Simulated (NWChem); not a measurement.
```tsv
	SMILES	formula	geometry optimised at
A	C1CCO1	C3H6O	PBE0/def2-SVP
B	[AlH2][N]=C=O	CH2AlNO	PBE-D3(BJ)/def2-SVP
C	[OH][Ge][Br]	GeHOBr, singlet	PBE0/def2-SVP
D	C[Si@@H](F)Cl	CH4ClFSi	PBE-D3(BJ)/def2-SVP
```

Question: Rank by vertical ionisation energy (ΔSCF), lowest first, as NWChem gives it at B3LYP/def2-SVP. Flexible species stand in one conformer each, which need not be the lowest.

Answer: A (9.49 eV), C (9.70 eV), B (10.34 eV), D (11.09 eV)
